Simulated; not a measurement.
Input (PBE0/STO-3G):

Input:
```yaml
crystal:
  periodic: [false, false, false]
  atoms:
    - {symbol: K, position_ang: [-0.00000000, -0.00000000, -0.89756538]}
    - {symbol: O, position_ang: [0.00000000, 0.00000000, 1.78623276]}
    - {symbol: H, position_ang: [0.00000000, 0.00000000, 2.76388022]}
basis:
  gaussian:
    orbitals: STO-3G
hamiltonian:
  xc: {name: PBE0}
total_charge: 1
magnetization: {spin_polarized: true, initial_magnetization: 1}
```

End of the output:

```
integrals: 0.01 GiB planned
238 factors; integrals over basis functions are off by at most 2.1e-4 eV
mean field: 0.08 GiB planned
mean field evaluation 1: about -18178.8903 eV, gradient 1.7e1 eV
mean field evaluation 2: about -18180.6516 eV, gradient 8.1e0 eV
mean field evaluation 4: about -18181.1244 eV, gradient 2.0e-1 eV
mean field evaluation 8: about -18181.1419 eV, gradient 2.1e-3 eV
mean field -18181.14192368 eV, -668.1446420748 hartree, gradient 9.5e-6 eV, S^2 0.751612; 0 other end points of the search recorded, 0 dependent functions left out
reference -18181.14194577 eV, -668.1446428864 hartree; 14, 13 occupied and 5, 6 virtual orbitals, 238 factors
Total energy: -18181.14194577 eV, -668.1446428864 hartree
```
